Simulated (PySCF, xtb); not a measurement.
C₃H₅FOSi, SMILES C#C[Si@H](O)CF.

GFN2-xTB run with xtb at its own geometry gives an orbital gap of 5.08 eV and a dipole moment of 3.38 D.

Geometry optimised at PBE0-D3(BJ)/def2-SVP. The structure was generated by enumeration; whether it is a known compound was not checked. Other conformers were not sampled.

Question: What does PBE/def2-TZVP (PySCF) give? (The exact figures need the calculation; the answer reports its results.)

Answer: gap 5.21 eV (levels -6.84 and -1.63 eV), dipole 2.01 D.
